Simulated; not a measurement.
IZn, charge +1, triplet, at a GFN2-xTB geometry of the parent state (such geometries of metal compounds can be far from the true shape) (a higher spin typed on purpose: for a closed-shell molecule this is an excited state) (core potentials on I); the program with PBE/def2-TZVP.

Input for the program:
Input:
```yaml
crystal:
  periodic: [false, false, false]
  atoms:
    - {symbol: Zn, position_ang: [-0.00000000, -0.00000000, -1.52043851]}
    - {symbol: I, position_ang: [0.00000000, 0.00000000, 0.86062557]}
basis:
  gaussian:
    orbitals: def2-TZVP
hamiltonian:
  xc: pbe
total_charge: 1
magnetization: {spin_polarized: true, initial_magnetization: 2}
```

It wrote (shortened):

```
Functional definition: PBE
827 factors; their error is unknown
mean field evaluation 1: about -56494.6782 eV, gradient 5.8e1 eV
mean field evaluation 2: about -56439.6413 eV, gradient 1.5e2 eV
mean field evaluation 4: about -56502.6557 eV, gradient 1.5e1 eV
mean field evaluation 8: about -56503.9647 eV, gradient 2.2e0 eV
mean field evaluation 16: about -56503.9790 eV, gradient 1.4e-3 eV
mean field evaluation 32: about -56503.7487 eV, gradient 6.4e0 eV
mean field -56503.97898037 eV, -2076.4829277559 hartree, gradient 2.0e-5 eV, S^2 2.003238; 4 other end points of the search recorded, 0 dependent functions left out
reference -56503.97901676 eV, -2076.4829290932 hartree; 28, 26 occupied and 70, 72 virtual orbitals, 827 factors
Total energy: -56503.97901676 eV, -2076.4829290932 hartree
```
